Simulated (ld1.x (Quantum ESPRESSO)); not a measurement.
# Configuration tests for actinium (TM)

| Property | Result |
| --- | --- |
| Element | Ac |
| Generator | ld1.x (Quantum ESPRESSO) 7.5 |
| Type | norm-conserving Troullier–Martins (Kleinman–Bylander form) |
| Functional | PBE |
| Relativity | scalar-relativistic |
| Frozen core | [Xe] 4f14 5d10 |
| Valence charge | 11 |
| Reference configuration | 5f0 6s2 6p6 6d1 7s1.5 7p0 (charge +0.5) |
| Partial waves | 6p (bound): rc 3.36 bohr; 6d (bound): rc 5.12 bohr; 5f (bound, empty): rc 1.46 bohr; 6s (bound): rc 3.24 bohr |
| Local potential | the s channel |
| Core correction | a·sin(br)/r model core, default radius (core density twice the valence density) |

Occupied shells without a wave of their own: 7s. They enter only through the test configuration that unscreens the potential, and ld1.x also counts them in the model core charge.

Energies are relative to the spin-unpolarised reference configuration 5f0 6s2 6p6 6d1 7s1.5 7p0; without spin polarisation the order of configurations can differ from experiment. Not all tests gave a result: 3 of 7 tests not solved or not reliable. Left out of the table: 5f0 6s2 6p6 6d1 7s2 7p0 (solver errors, printed error -752 eV); 5f1 6s2 6p6 6d0 7s2 7p0 (all-electron atom not converged, printed error +387 eV); 5f0 6s2 6p6 6d0 7s2 7p1 (pseudo-atom not self-consistent, printed error -729 eV).

ld1.x takes every shell without a wave as core, so the model core holds the 7s electrons as well and exchange and correlation see them twice. This cancels in the reference configuration, but the file is broken for other ones, and its errors say nothing about a proper core correction.

| valence configuration | charge | ΔE all-electron (eV) | error AE − PS (meV) |
| --- | --- | --- | --- |
| 5f0 6s2 6p6 6d1 7s1 7p0 | +1 | 3.721 | -250 |
| 5f0 6s2 6p6 6d1 7s0 7p0 | +2 | 14.971 | -1881 |
| 5f0 6s2 6p6 6d1 7s0 7p2 | 0 | 3.285 | -4605 |
| 5f0 6s2 6p5 6d1 7s2 7p0 | +1 | 21.778 | +5748 |

Levels in the configuration 5f0 6s2 6p6 6d1 7s1 7p0:

| level | all-electron (eV) | pseudo (eV) |
| --- | --- | --- |
| 6s | -46.370 | -41.269 |
| 6p | -25.874 | -21.194 |
| 6d | -7.447 | -4.163 |
| 7s | -8.672 | -9.479 |

These tests converged, but a pseudo level misses the all-electron one widely, so the file describes the atom poorly there or has found another state: 5f0 6s2 6p6 6d1 7s1 7p0: 6s by 5.1 eV; 5f0 6s2 6p6 6d1 7s0 7p0: 6p by 3.5 eV; 5f0 6s2 6p6 6d1 7s0 7p2: 6s by 3.5 eV; 5f0 6s2 6p5 6d1 7s2 7p0: 6s by 7.1 eV.

A Bessel basis up to 400 Ry misses an occupied level by 0.32 Ry, so cutoffs and ghosts were not judged. The potential misses its own reference levels by up to 5.6 eV, so it is not fit for use.

Run time: the calculation behind this took 9.2 s on one thread (processor not recorded).
